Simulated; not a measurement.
Born–Oppenheimer molecular dynamics of BCl2FH2O (7 atoms, charge 0, multiplicity 1). It starts from a rough guess of a transition structure, not a stationary point.

All numbers below come from an electronic-structure code, UKS PBE/6-31G.

- ensemble: NVE (velocity Verlet)
- time step: 0.5 fs
- steps asked: 150
- starting velocities drawn for: 300 K
- seed: 86667

Frames 0.5 fs apart, positions in Å, forces in eV/Å.

Velocities at 15.0 fs (Å/ps):

```
B 7.22 -3.21 19.54
O 3.69 -3.51 -0.27
Cl 0.06 -3.38 -2.61
Cl -0.17 2.98 0.03
H 36.47 64.95 -64.25
F -7.78 -0.86 -1.84
H -22.01 55.51 -15.66
```

```xyz
7
Properties=species:S:1:pos:R:3:forces:R:3 time_fs=15.0 energy_less_start_eV=-0.897 T=1684
B -0.513 -0.005 0.005 -0.94 0.82 -2.95
O 1.025 0.455 -0.063 2.33 -0.39 -0.77
Cl -0.840 -1.348 -1.283 0.40 0.03 -0.03
Cl -1.587 1.470 -0.254 -0.09 0.41 -0.11
H 1.422 0.266 0.865 -0.32 0.28 -1.43
F -0.440 -0.429 1.253 -0.55 -1.64 4.04
H 1.609 0.179 -0.861 -0.84 0.49 1.25
7
Properties=species:S:1:pos:R:3:forces:R:3 time_fs=15.5 energy_less_start_eV=-0.919 T=1716
B -0.510 -0.006 0.014 -1.02 0.95 -3.40
O 1.027 0.454 -0.063 1.75 -0.13 -1.46
Cl -0.840 -1.350 -1.284 0.43 0.09 0.03
Cl -1.587 1.472 -0.254 -0.04 0.37 -0.09
H 1.440 0.299 0.831 0.06 0.09 -0.48
F -0.444 -0.430 1.252 -0.51 -1.76 4.40
H 1.597 0.207 -0.867 -0.66 0.39 1.01
7
Properties=species:S:1:pos:R:3:forces:R:3 time_fs=16.0 energy_less_start_eV=-0.907 T=1697
B -0.506 -0.008 0.023 -1.09 1.06 -3.80
O 1.029 0.452 -0.063 0.98 0.11 -2.24
Cl -0.840 -1.352 -1.285 0.45 0.14 0.08
Cl -1.587 1.473 -0.254 0.00 0.32 -0.08
H 1.458 0.332 0.796 0.57 -0.06 0.67
F -0.448 -0.431 1.252 -0.47 -1.86 4.72
H 1.583 0.236 -0.871 -0.43 0.28 0.65
7
Properties=species:S:1:pos:R:3:forces:R:3 time_fs=16.5 energy_less_start_eV=-0.861 T=1629
B -0.503 -0.009 0.031 -1.13 1.15 -4.14
O 1.031 0.450 -0.064 0.09 0.28 -2.94
Cl -0.840 -1.353 -1.286 0.47 0.20 0.13
Cl -1.587 1.475 -0.254 0.04 0.28 -0.07
H 1.477 0.365 0.762 1.14 -0.14 1.85
F -0.452 -0.432 1.253 -0.44 -1.94 4.99
H 1.569 0.266 -0.873 -0.16 0.17 0.17
7
Properties=species:S:1:pos:R:3:forces:R:3 time_fs=17.0 energy_less_start_eV=-0.803 T=1542
B -0.501 -0.010 0.037 -1.15 1.21 -4.39
O 1.034 0.448 -0.065 -0.76 0.34 -3.32
Cl -0.840 -1.355 -1.288 0.49 0.25 0.18
Cl -1.587 1.476 -0.254 0.08 0.25 -0.05
H 1.499 0.397 0.733 1.63 -0.12 2.78
F -0.456 -0.433 1.254 -0.41 -2.00 5.19
H 1.554 0.297 -0.875 0.13 0.08 -0.38
7
Properties=species:S:1:pos:R:3:forces:R:3 time_fs=17.5 energy_less_start_eV=-0.765 T=1485
B -0.498 -0.010 0.043 -1.15 1.24 -4.55
O 1.036 0.447 -0.067 -1.30 0.29 -3.14
Cl -0.840 -1.357 -1.289 0.50 0.29 0.22
Cl -1.587 1.478 -0.254 0.11 0.22 -0.04
H 1.525 0.430 0.711 1.84 -0.02 3.15
F -0.460 -0.434 1.256 -0.39 -2.04 5.30
H 1.539 0.327 -0.878 0.39 0.01 -0.93
7
Properties=species:S:1:pos:R:3:forces:R:3 time_fs=18.0 energy_less_start_eV=-0.768 T=1490
B -0.496 -0.010 0.048 -1.14 1.24 -4.61
O 1.038 0.445 -0.069 -1.37 0.20 -2.39
Cl -0.840 -1.358 -1.290 0.52 0.34 0.26
Cl -1.587 1.479 -0.254 0.14 0.20 -0.04
H 1.556 0.462 0.696 1.63 0.08 2.85
F -0.464 -0.436 1.258 -0.38 -2.04 5.32
H 1.525 0.358 -0.883 0.59 -0.02 -1.40
7
Properties=species:S:1:pos:R:3:forces:R:3 time_fs=18.5 energy_less_start_eV=-0.806 T=1546
B -0.494 -0.010 0.052 -1.11 1.20 -4.57
O 1.040 0.443 -0.072 -0.93 0.15 -1.32
Cl -0.839 -1.360 -1.292 0.53 0.38 0.30
Cl -1.587 1.481 -0.254 0.17 0.17 -0.03
H 1.590 0.494 0.688 1.04 0.11 2.04
F -0.469 -0.438 1.261 -0.36 -2.00 5.25
H 1.513 0.388 -0.892 0.66 -0.01 -1.67
7
Properties=species:S:1:pos:R:3:forces:R:3 time_fs=19.0 energy_less_start_eV=-0.853 T=1616
B -0.492 -0.010 0.055 -1.08 1.12 -4.44
O 1.042 0.442 -0.074 -0.14 0.18 -0.31
Cl -0.839 -1.362 -1.293 0.54 0.42 0.33
Cl -1.587 1.483 -0.254 0.20 0.15 -0.02
H 1.627 0.527 0.685 0.23 0.04 1.01
F -0.473 -0.441 1.265 -0.35 -1.94 5.09
H 1.502 0.419 -0.904 0.60 0.02 -1.66
7
Properties=species:S:1:pos:R:3:forces:R:3 time_fs=19.5 energy_less_start_eV=-0.884 T=1663
B -0.490 -0.009 0.057 -1.05 1.02 -4.21
O 1.044 0.440 -0.077 0.81 0.29 0.38
Cl -0.839 -1.363 -1.294 0.55 0.46 0.36
Cl -1.587 1.484 -0.254 0.22 0.14 -0.02
H 1.664 0.560 0.685 -0.60 -0.11 0.04
F -0.477 -0.443 1.270 -0.33 -1.84 4.83
H 1.493 0.449 -0.920 0.40 0.04 -1.37
7
Properties=species:S:1:pos:R:3:forces:R:3 time_fs=20.0 energy_less_start_eV=-0.889 T=1671
B -0.489 -0.009 0.058 -1.02 0.89 -3.91
O 1.046 0.439 -0.080 1.74 0.47 0.65
Cl -0.838 -1.365 -1.295 0.56 0.50 0.38
Cl -1.587 1.486 -0.254 0.24 0.12 -0.02
H 1.700 0.592 0.684 -1.33 -0.31 -0.73
F -0.481 -0.446 1.274 -0.31 -1.71 4.50
H 1.484 0.480 -0.940 0.12 0.03 -0.87
7
Properties=species:S:1:pos:R:3:forces:R:3 time_fs=20.5 energy_less_start_eV=-0.870 T=1642
B -0.488 -0.008 0.058 -1.00 0.75 -3.54
O 1.048 0.437 -0.083 2.54 0.69 0.59
Cl -0.838 -1.366 -1.296 0.56 0.54 0.41
Cl -1.587 1.488 -0.254 0.26 0.11 -0.02
H 1.733 0.624 0.682 -1.90 -0.51 -1.27
F -0.486 -0.449 1.280 -0.29 -1.56 4.10
H 1.476 0.510 -0.962 -0.19 -0.02 -0.26
```

Of the whole run (75 fs, mean temperature of the second half 949 K): The conserved energy stayed within 0.63 meV per atom of its start (net change -0.4 meV per atom), so the integration is sound. The system heated up, since it started high on the potential surface and ran downhill. A run of 0.075 ps of so small a system gives no equilibrium averages. The orbitals stay closed-shell, which can raise the energy where a bond breaks towards radicals; this wasn't checked here. Limits of this set-up: no polarisation functions.

The run took 5.9 min on 1 thread of Intel(R) Xeon(R) Platinum 8488C (Sapphire Rapids), with other jobs on the host, peak memory 0.14 GiB.
